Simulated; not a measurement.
`B[SiH](C)Cl` + H₂Te → `B[TeH]` + `C[SiH2]Cl` at 700 K and 1 bar (cleavage of the B–Si bond).

Isolated molecules relaxed with PBE0-D4/def2-TZVP; ΔE leaves out vibrations. CCSD(T)/CBS adds triple-zeta CCSD(T) − MP2 to the extrapolated MP2 energy (def2 sets, frozen cores). Elements past krypton have def2 core potentials. For Te outer-core shells are correlated without core-valence functions, which leaves a few kJ/mol of doubt a bond.

| species | CCSD(T)/CBS energy (Eh) | H − E (kJ/mol) | S (J/(mol·K)) |
| --- | --- | --- | --- |
| `B[SiH](C)Cl` | -815.33808 | 252.3 | 456.0 |
| H₂Te | -268.91024 | 57.2 | 261.6 |
| `B[TeH]` | -294.31292 | 110.7 | 324.5 |
| `C[SiH2]Cl` | -789.97638 | 201.9 | 383.2 |

H − E and S are ideal-gas, rigid-rotor, harmonic terms from PBE0-D4/def2-TZVP, for one conformer and one mirror image of each species. 1 Eh = 2625.50 kJ/mol, R = 8.31446 J/(mol·K).

Q: By hand: ΔE, ΔH, ΔS and ΔG.

A: ΔE = (-294.31292) + (-789.97638) − (-815.33808) − (-268.91024) = -0.04098 Eh = -107.6 kJ/mol. Δ(H − E) = 110.7 + 201.9 − 252.3 − 57.2 = 3.1, so ΔH = -104.5 kJ/mol. ΔS = 324.5 + 383.2 − 456.0 − 261.6 = -9.9 J/(mol·K). ΔG = -104.5 − 700 × (-9.9)/1000 = -97.6 kJ/mol.

Q: By hand: the equilibrium constant, and the temperature at which ΔG would vanish if ΔH and ΔS stayed fixed.

A: log₁₀ K = −ΔG/(RT ln 10) = 7.3. ΔG = 0 at ΔH/ΔS = 10556 K, far beyond where these terms or the molecules hold.

The number of gas molecules stays the same, so ΔS is small and ΔH decides. A doubt of 5 kJ/mol in ΔE shifts log₁₀ K by 0.4 here. Other conformers and mirror images would add mixing entropy, several J/(mol·K) or more a flexible species. These are equilibria of isolated gas molecules and say nothing of rates. Largest T1 diagnostic: 0.015 (customary marks: 0.02 for closed shells, 0.045 for open ones).

Wall times of runs on species here (3 to 10 atoms): PBE0-D4/def2-TZVP relaxation (4 runs), 1.4 to 86 s each; PBE0-D4/def2-TZVP vibrational analysis (4 runs), 1.5 s to 2.7 min each. They ran on 2 threads of Arm Neoverse V1 or Arm Neoverse V2 (where recorded). Some hosts were shared, so the times are rough. The program was a development build.
